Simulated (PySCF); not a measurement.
# Telling isomers of C4H9NOSi2 apart by NMR

Non-relativistic, a single conformation, in vacuum, one averaged value for each set of equivalent atoms. GFN2-xTB structure; shieldings: GIAO PBE0/pcSseg-1; PySCF.

Scale: ¹H (σref 31.72), ¹³C (σref 186.93) against TMS (reference shieldings calculated alike). Where no couplings were computed, multiplicities follow the n + 1 count of equivalent neighbours, and m marks all less simple cases (inequivalent or close neighbours, rings, F or P nearby). Acid and N–H amide carbonyl carbons lie up to 10 ppm further downfield in solution (hydrogen bonding). Shifts are as computed. Against solution values, carbons near 30 ppm lie about +3 ppm off and those near 130 ppm about +5 ppm. Of 1309 compounds with measured shifts, 239 miss one by over three times the rms of a fit or turn the order of signals round; such compounds aren't used in these exercises. OH and NH positions are gas-phase values without hydrogen bonding to other molecules.

(1) Tabulate the signals of `C[SiH2]/C=C(\C#N)O[SiH3]`, `C#C[Si@@H](C)NC(=O)[SiH3]`, `CO[SiH2][C@@H]1[SiH2][C@H]1C#N`, `O=CC#CCN([SiH3])[SiH3]`, `CO[SiH2][C@@H]1C[Si@H]1C#N` and their relative energies.

(2) What is the quickest way to tell C[SiH2]/C=C(\C#N)O[SiH3] from C#C[Si@@H](C)NC(=O)[SiH3]?

(3) What is the quickest way to tell O=CC#CCN([SiH3])[SiH3] from CO[SiH2][C@@H]1C[Si@H]1C#N?

(4) What is the quickest way to tell CO[SiH2][C@@H]1[SiH2][C@H]1C#N from CO[SiH2][C@@H]1C[Si@H]1C#N?

Answers

(1) 
| SMILES | carbon types | δC | δH | E rel. (kcal/mol) |
| --- | --- | --- | --- | --- |
| C[SiH2]/C=C(\C#N)O[SiH3] | 2×C 1×CH 1×CH3 | 143.3, 128.6, 119.1, -6.6 | 6.28 (t, 1H), 5.04 (s, 3H), 4.50 (m, 2H), 0.37 (t, 3H) | 1.4 |
| C#C[Si@@H](C)NC(=O)[SiH3] | 2×C 1×CH 1×CH3 | 190.5, 102.5, 90.4, 0.2 | 5.47 (br s, 1H), 5.28 (m, 1H), 4.02 (s, 3H), 1.87 (d, 1H), 0.54 (d, 3H) | 1.4 |
| CO[SiH2][C@@H]1[SiH2][C@H]1C#N | 1×C 2×CH 1×CH3 | 127.5, 54.0, 4.3, -6.5 | 5.17 (m, 1H), 5.02 (m, 1H), 3.72 (s, 3H), 3.16 (m, 1H), 3.05 (m, 1H), 1.29 (m, 1H), 0.16 (m, 1H) | 6.5 |
| O=CC#CCN([SiH3])[SiH3] | 2×C 1×CH 1×CH2 | 180.4, 103.8, 90.8, 42.6 | 9.62 (s, 1H), 4.77 (s, 6H), 4.02 (s, 2H) | 36.3 |
| CO[SiH2][C@@H]1C[Si@H]1C#N | 1×C 1×CH 1×CH2 1×CH3 | 125.0, 54.0, 2.5, 1.4 | 5.07 (m, 1H), 5.05 (m, 1H), 3.69 (s, 3H), 3.33 (m, 1H), 1.28 (m, 1H), 0.90 (m, 1H), 0.27 (m, 1H) | 0.0 |

Energies are electronic energies at PBE0/pcSseg-1 on these geometries, without zero-point or thermal terms, each for the one conformer computed, which needn't be the lowest.

(2) Both give the same number of carbon signals, with the same numbers of each carbon type, so the positions decide. The first has an alkene carbon bearing oxygen (C) at 143.3 ppm, the second a carbonyl carbon (C) at 190.5 ppm. In the proton spectra the most deshielded non-exchanging signals are 6.28 (t, 1H) and 5.28 (m, 1H).

(3) Both give the same number of carbon signals, but DEPT or the intensities differ. The first has an aldehyde carbonyl carbon (CH) at 180.4 ppm, the second a methyl carbon bonded to O (CH3) at 54.0 ppm. Their most deshielded carbons lie at 180.4 and 125.0 ppm. In the proton spectra the most deshielded non-exchanging signals are 9.62 (s, 1H) and 5.07 (m, 1H).

(4) Both give the same number of carbon signals, but DEPT or the intensities differ. The first has a three-membered-ring carbon (CH) at -6.5 ppm, the second a three-membered-ring carbon (CH2) at 2.5 ppm. Their most deshielded carbons lie at 127.5 and 125.0 ppm.

Cost: 5 timed runs behind this (PBE0/pcSseg-1 NMR shielding; inputs of 17 atoms) took 39 to 65 s of wall time each (median 63 s), on one thread of Arm Neoverse N1 or Arm Neoverse V1. The hosts were shared with other jobs, which can slow a run.
